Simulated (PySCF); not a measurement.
C₆H₉F₃P (charge +1).
Z-matrix (Å and degrees, PBE0-D3(BJ)/def2-SVP geometry), rows numbered from 1:
```
C 
C   1  1.3370
P   2  1.7791  1  121.82
C   3  1.8060  2  113.58  1   122.34
C   4  1.5228  3  112.84  2   -58.26
C   3  1.7958  2  112.14  1  -116.97
F   6  1.3273  3  116.59  2  -113.23
C   6  1.3435  3  122.30  2    66.59
F   8  1.2800  6  124.98  3   179.85
F   8  1.2979  6  120.90  3     0.12
H   1  1.0944  2  120.46  3   179.63
H   1  1.0952  2  122.88  3    -0.15
H   2  1.0966  1  122.20  3  -179.16
H   3  1.4136  2  106.23  1     1.45
H   4  1.1034  3  105.77  2    65.29
H   4  1.1032  3  105.81  2   178.18
H   5  1.0999  4  111.92  3   -61.93
H   5  1.0988  4  108.99  3   179.28
H   5  1.0996  4  112.04  3    60.30
```

Computed with PySCF at PBE0/pcSseg-1, non-relativistic, on one gas-phase PBE0-D3(BJ)/def2-SVP geometry that isn't relaxed in the solvent. The solvent is an IEF-PCM continuum (cavity from Bondi-type radii × 1.2). The model holds no explicit solvent molecules, cavitation or dispersion.

Gas phase at PBE0/pcSseg-1: HOMO -12.15 eV, LUMO -5.86 eV.

What does the continuum do to the energy and the frontier levels at PBE0/pcSseg-1 in benzene and chloroform?

```csv
solvent,ε,E(solvent) − E(gas) (kcal/mol),polarisation term (kcal/mol),distortion of the solute (kcal/mol),HOMO (eV),LUMO (eV)
benzene,2.271,-29.91,-30.22,0.31,-9.91,-3.49
chloroform,4.711,-42.71,-43.52,0.81,-8.99,-2.51
```

The first energy column is the sum of the next two and covers electrostatics alone. From benzene to chloroform the lowering changes by a factor 1.43, Born's factor 1 − 1/ε by 1.41 and ε itself by 2.1.

Which radius a makes Born's formula ΔE = −(q²/2a)(1 − 1/ε) give the value in chloroform?

a = q²(1 − 1/ε)/(2|ΔE|) = 3.06 Å, with q = +1 e and |ΔE| = 0.0681 Eh; the farthest nucleus lies 4.21 Å from the centroid of the nuclei. The formula assumes a point charge at the centre of a sphere.

Which Hirshfeld charges (PBE0/pcSseg-1) respond most in benzene (means over atoms taken as equivalent)?

```json
{"atoms": "P3", "environment": "phosphonium phosphorus", "gas (e)": "+0.443", "solvent (e)": "+0.454", "change": "+0.011"}
{"atoms": "F9", "environment": "vinyl fluorine", "gas (e)": "+0.006", "solvent (e)": "-0.005", "change": "-0.011"}
{"atoms": "H14", "environment": "P–H hydrogen", "gas (e)": "+0.057", "solvent (e)": "+0.066", "change": "+0.009"}
{"atoms": "F7", "environment": "vinyl fluorine", "gas (e)": "-0.039", "solvent (e)": "-0.046", "change": "-0.007"}
{"atoms": "C6", "environment": "vinylic C–F carbon", "gas (e)": "-0.013", "solvent (e)": "-0.007", "change": "+0.006"}
{"atoms": "C1", "environment": "terminal =CH2 carbon", "gas (e)": "-0.001", "solvent (e)": "-0.004", "change": "-0.003"}
{"atoms": "H11", "environment": "vinylic hydrogen", "gas (e)": "+0.097", "solvent (e)": "+0.093", "change": "-0.004"}
{"atoms": "C2", "environment": "alkene CH carbon", "gas (e)": "-0.079", "solvent (e)": "-0.076", "change": "+0.003"}
{"atoms": "F10", "environment": "vinyl fluorine", "gas (e)": "-0.014", "solvent (e)": "-0.017", "change": "-0.003"}
{"atoms": "C8", "environment": "=CF2 carbon", "gas (e)": "+0.207", "solvent (e)": "+0.204", "change": "-0.003"}
{"atoms": "H17/H18/H19", "environment": "methyl hydrogen", "gas (e)": "+0.063", "solvent (e)": "+0.061", "change": "-0.002"}
{"atoms": "C4", "environment": "sp3 carbon bound to phosphorus", "gas (e)": "-0.073", "solvent (e)": "-0.071", "change": "+0.002"}
```

Run times: 3 timed runs behind this (PBE0/pcSseg-1 NMR shielding; inputs of 19 atoms) took 49 to 51 s of wall time each, on one thread of Arm Neoverse V1. The hosts were shared with other jobs, which can slow a run.
